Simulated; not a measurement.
The same redistribution along the group B, Al, Ga.

Calculated with an electronic-structure code (gas phase, PBE0-D4/def2-TZVP geometries, no zero-point term in ΔE). CCSD(T)/CBS adds triple-zeta CCSD(T) − MP2 to the extrapolated MP2 energy (def2 sets, frozen cores). This one scheme is used for every species. Functionals use def2-TZVPP. def2 core potentials past Kr. For Ga, Hf outer-core shells are correlated without core-valence functions, which leaves a few kJ/mol of doubt a bond. Scalar relativity is left out up to krypton. One conformer a species, not always the lowest.

```json
{"reaction": "`OB(Cl)O[SiH3]` + `C[O][Hf]([Cl])([Cl])[Cl]` → `[SiH3][O][Hf]([Cl])([Cl])[Cl]` + `COB(O)Cl`", "PBE0-D4 (kcal/mol)": "-2.1", "HF/CBS(def2) (kcal/mol)": "-2.1", "B2PLYP (kcal/mol)": "-2.1", "ωB97X-V (kcal/mol)": "-2.4", "CCSD(T)/CBS(def2) (kcal/mol)": "-2.6"}
{"reaction": "`[OH][Al]([Cl])[O][SiH3]` + `C[O][Hf]([Cl])([Cl])[Cl]` → `[SiH3][O][Hf]([Cl])([Cl])[Cl]` + `C[O][Al]([OH])[Cl]`", "PBE0-D4 (kcal/mol)": "3.6", "HF/CBS(def2) (kcal/mol)": "4.2", "B2PLYP (kcal/mol)": "4.0", "ωB97X-V (kcal/mol)": "3.6", "CCSD(T)/CBS(def2) (kcal/mol)": "3.7"}
{"reaction": "`[OH][Ga]([Cl])[O][SiH3]` + `C[O][Hf]([Cl])([Cl])[Cl]` → `[SiH3][O][Hf]([Cl])([Cl])[Cl]` + `C[O][Ga]([OH])[Cl]`", "PBE0-D4 (kcal/mol)": "1.8", "HF/CBS(def2) (kcal/mol)": "2.5", "B2PLYP (kcal/mol)": "1.8", "ωB97X-V (kcal/mol)": "1.7", "CCSD(T)/CBS(def2) (kcal/mol)": "1.5"}
```

Largest T1 diagnostic: 0.014, for `C[O][Hf]([Cl])([Cl])[Cl]`.

Wall times of runs on species here (9 atoms): PBE0-D4/def2-TZVPP single point (8 runs), 1.9 to 13 s each on 2 to 4 threads, plus one NVIDIA H100 GPU for one of the runs; PBE0-D4/def2-TZVP vibrational analysis (4 runs), 86 s to 1.9 min each on 2 to 4 threads, plus one NVIDIA H100 GPU for one of the runs. They ran on various AMD EPYC, Arm Neoverse and Intel Xeon processors (where recorded). Some hosts and some GPUs were shared, and the program was a development build.
